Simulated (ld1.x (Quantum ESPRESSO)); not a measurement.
**How hard is this Ta ultrasoft potential?**

ld1.x (Quantum ESPRESSO) 7.5 input, shortened:

```
&input
   title='Ta', zed=73., rel=1, dft='PZ', iswitch=3,
   config='[Xe] 4f14 5d3 6s1 6p1'
 /
 &inputp
   pseudotype=3, tm=.true., lloc=-1, rcloc=2.60,
   nlcc=.false.,
   which_augfun='PSQ', rmatch_augfun_nc=.true.
 /
6
6S  1  0   1.00   0.00  2.35  3.25  0.0
6S  1  0   0.00   0.80  2.35  3.25  0.0
6P  2  1   1.00   0.00  3.25  3.70  0.0
6P  2  1   0.00   0.15  3.25  3.70  0.0
5D  3  2   3.00   0.00  2.15  2.45  0.0
5D  3  2   0.00   1.40  2.15  2.45  0.0
 &test
   configts(1)='5d3 6s1 6p1'
 /
```

The pseudo-atom Hamiltonian at the reference potential is diagonalised in spherical Bessel functions j_l(qr) that vanish at 20 bohr, with q² up to the cutoff. All-electron valence levels (Ry): 6s -0.4861, 6p -0.1631, 5d -0.3750.

Question: How do the lowest levels (Ry) of each channel move with the cutoff, and are there ghosts?

Answer:

| cutoff (Ry) | s #1 | s #2 | p #1 | d #1 | d #2 | f #1 | f #2 | Σ f·Δε (mRy) |
| --- | --- | --- | --- | --- | --- | --- | --- | --- |
| 8 | -0.4861 | -0.0305 | -0.1631 | -0.3185 | 0.0349 | 0.0892 | 0.1999 | 169.5 |
| 10 | -0.4861 | -0.0305 | -0.1631 | -0.3507 | 0.0337 | 0.0892 | 0.1999 | 72.8 |
| 12 | -0.4861 | -0.0305 | -0.1631 | -0.3661 | 0.0330 | 0.0892 | 0.1999 | 26.7 |
| 15 | -0.4861 | -0.0305 | -0.1631 | -0.3724 | 0.0327 | 0.0892 | 0.1999 | 7.7 |
| 18 | -0.4861 | -0.0305 | -0.1631 | -0.3747 | 0.0325 | 0.0892 | 0.1999 | 1.0 |
| 21 | -0.4861 | -0.0305 | -0.1631 | -0.3747 | 0.0324 | 0.0892 | 0.1999 | 0.8 |
| 25 | -0.4861 | -0.0305 | -0.1631 | -0.3748 | 0.0324 | 0.0892 | 0.1999 | 0.6 |
| 30 | -0.4861 | -0.0305 | -0.1631 | -0.3749 | 0.0324 | 0.0892 | 0.1999 | 0.2 |
| 400 | -0.4861 | -0.0305 | -0.1631 | -0.3750 | 0.0324 | 0.0892 | 0.1999 | 0.0 |

Result: no extra level below or beside the all-electron valence levels (s, p, d, f tested); 10 mRy is reached at 15 Ry and 1 mRy at 21 Ry.

Timing: the calculation behind this took 2.5 s of wall time on one thread (processor not recorded).
